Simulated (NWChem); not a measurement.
```json
[
 {"": "A", "SMILES": "[ZnH][NH2]", "formula": "ZnNH3", "geometry optimised at": "PBE0/def2-SVP"},
 {"": "B", "SMILES": "[CH3][Ga]([OH])[F]", "formula": "CH4FGaO", "geometry optimised at": "PBE-D3(BJ)/def2-SVP"},
 {"": "C", "SMILES": "[CH3][In]([Cl])[Br]", "formula": "CH3BrClIn", "geometry optimised at": "PBE-D3(BJ)/def2-SVP"},
 {"": "D", "SMILES": "N[Se]S", "formula": "NH3SeS", "geometry optimised at": "B3LYP/6-31G* (spherical d)"}
]
```

Q: Rank by dipole moment, lowest first, as NWChem gives it at PBE0/def2-TZVP; def2 core potentials past Kr. Flexible species stand in one conformer each, which need not be the lowest.

A: A (0.94 D), B (1.62 D), D (2.07 D), C (3.73 D)
